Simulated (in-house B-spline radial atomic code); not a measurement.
Orbital energies and mean radii along the 47-electron series, configuration 1s2 2s2 2p6 3s2 3p6 3d10 4s2 4p6 4d10 4f5/2(1). The effective charge is n√(-2ε), a non-relativistic measure. Computed with a radial B-spline atomic code at the basis-set limit: Dirac-Hartree-Fock, jj configuration that fills j = l - 1/2 first, finite nuclei.

| ion | Z | energy of 4f5/2 (Eh) | mean radius of 4f5/2 (bohr) | energy of 4p1/2 (Eh) | mean radius of 4p1/2 (bohr) | effective charge of 4f5/2 |
| --- | --- | --- | --- | --- | --- | --- |
| Pb35+ | 82 | -51.646 | 0.35955 | -74.908 | 0.36093 | 40.653 |
| Bi36+ | 83 | ? | ? | ? | ? | ? |
| Po37+ | 84 | -57.102 | 0.34454 | -82.014 | 0.34703 | 42.747 |
| At38+ | 85 | -59.926 | 0.33752 | -85.703 | 0.34041 | 43.791 |
| Rn39+ | 86 | -62.813 | 0.33079 | -89.483 | 0.33398 | 44.833 |
| Fr40+ | 87 | -65.764 | 0.32434 | -93.357 | 0.32775 | 45.874 |
| Ra41+ | 88 | ? | ? | ? | ? | ? |
| Ac42+ | 89 | -71.858 | 0.31219 | -101.39 | 0.31581 | 47.953 |

Q: Fill in the row of Bi36+.

A: energy of 4f5/2 (Eh): -54.342; mean radius of 4f5/2 (bohr): 0.35187; energy of 4p1/2 (Eh): -78.417; mean radius of 4p1/2 (bohr): 0.35387; effective charge of 4f5/2: 41.701.

Q: Fill in the row of Ra41+.

A: energy of 4f5/2 (Eh): -68.779; mean radius of 4f5/2 (bohr): 0.31815; energy of 4p1/2 (Eh): -97.325; mean radius of 4p1/2 (bohr): 0.3217; effective charge of 4f5/2: 46.914.

Q: How does the screening of 4f5/2 change?

A: Z less the effective charge goes from 41.35 at Z = 82 to 41.05 at Z = 89; as the effective charge is taken from the energy by the non-relativistic formula, relativistic binding enters this too.

Cost: 8 timed runs behind this took 0.44 to 0.81 s of wall time each (median 0.7 s), on one thread (processor not recorded).
